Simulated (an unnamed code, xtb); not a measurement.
Isomers of C4H4F2O in order of energy

7 gas-phase structures of C4H4F2O, from a drawn sample of its isomers (lower ones may exist). Each was relaxed with GFN2-xTB; where two conformers were screened, the lower at r2SCAN-D4/def2-SVP is listed:

A. `FC1(F)CC=CO1`, a singlet
B. `FC1=C[C@H](F)CO1`, a singlet
C. `C/C(F)=C/C(=O)F`, a singlet
D. `CC(=O)C=C(F)F`, a singlet
E. `CC(=C=O)C(F)F`, a singlet
F. `FC1=CO[C@H](F)C1`, a singlet
G. `F[C@@H]1C=CO[C@@H]1F`, a singlet

**Question.** Which do you expect lowest at r2SCAN-D4/def2-SVP, and how would the others follow?

**Answer.** Calculated order at r2SCAN-D4/def2-SVP: C (0.0), A (6.8), D (14.5), E (17.8), B (22.4), F (24.8), G (24.9) kcal/mol. Less than 1 kcal/mol parts F and G, so the order within that pair means little.

Energies above the lowest of each column, in kcal/mol; the last columns are at PBE0-D3(BJ)/def2-SVP geometries and were run for some of them only (a dash: not run or not comparable):

| structure | GFN2-xTB | HF/STO-3G | r2SCAN-D4/def2-SVP | PBE0-D3(BJ)/def2-SVP | CCSD(T)/def2-SVP + ΔMP2/def2-TZVPP |
| --- | --- | --- | --- | --- | --- |
| C | 13.3 | 26.5 | 0.0 | 0.0 | 0.0 |
| A | 0.0 | 0.0 | 6.8 | 3.1 | 3.6 |
| D | 22.5 | 31.2 | 14.5 | 13.5 | 13.4 |
| E | 21.6 | 41.2 | 17.8 | 16.8 | – |
| B | 10.1 | 10.3 | 22.4 | – | – |
| F | 8.9 | 10.5 | 24.8 | – | – |
| G | 13.7 | 15.3 | 24.9 | – | – |

CCSD(T)/def2-SVP + ΔMP2/def2-TZVPP puts C lowest of those it was run on; GFN2-xTB picks A, HF/STO-3G picks A. Flexible structures stand in one conformer each, not always the lowest. Frequencies (GFN2-xTB) were run for A, C, D alone. ΔMP2 is the change of the MP2 energy from the smaller to the larger basis.

Over these structures GFN2-xTB departs from r2SCAN-D4/def2-SVP by 9.8 kcal/mol on average once a common shift is removed. The r2SCAN-D4/def2-SVP energy: about 2.5 s on a shared host (unnamed code, xtb 6.7.1).

Hardware for the timed runs behind this: 2 threads of Arm Neoverse V1. The machines were shared with other jobs. The unnamed code was a development build.
